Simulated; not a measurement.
Species: NH2Se, charge 0, doublet. NH2Se (SMILES N[Se], doublet).
B3LYP-D3(BJ)/def2-TZVP minimum from the program:
```
N
H 1 1.0064
H 1 1.0064 2 116.88
Se 1 1.7903 2 121.21 3 -170.51
```
Charge 0, spin multiplicity 2.

Atomisation energy term by term, kcal/mol (programs: the program). Radicals and triplets start from unrestricted determinants; spin-orbit coupling is neglected. Correlated methods leave the cores frozen (noble-gas shells, and filled d and f shells in the p block). No relativity. CBS(X,Y): correlation extrapolated as X^-3, Hartree-Fock from the larger set (Q,5: extrapolated as (X+1)exp(-9√X)). A bracket is a step between two methods taken in the basis named. Where a partner has so few electrons that a lower coupled-cluster level is exact, that level stands in.

```tsv
term	basis	kcal/mol
Hartree-Fock	CBS(cc-pVQZ,cc-pV5Z)	146.44
CCSD correlation	CBS(cc-pVQZ,cc-pV5Z)	98.21
(T)	CBS(cc-pVQZ,cc-pV5Z)	6.93
CCSDT(Q) - CCSD(T)	cc-pVTZ	0.32
CCSDTQ - CCSDT(Q)	cc-pVDZ	-0.06
minus zero-point energy	B3LYP-D3(BJ)/def2-TZVP, harmonic	-15.16
sum: D0		236.7
```

The step beyond CCSD(T) by other levels: CCSDTQ in cc-pVDZ 0.52; CCSDT(Q) in cc-pVDZ 0.58 kcal/mol.
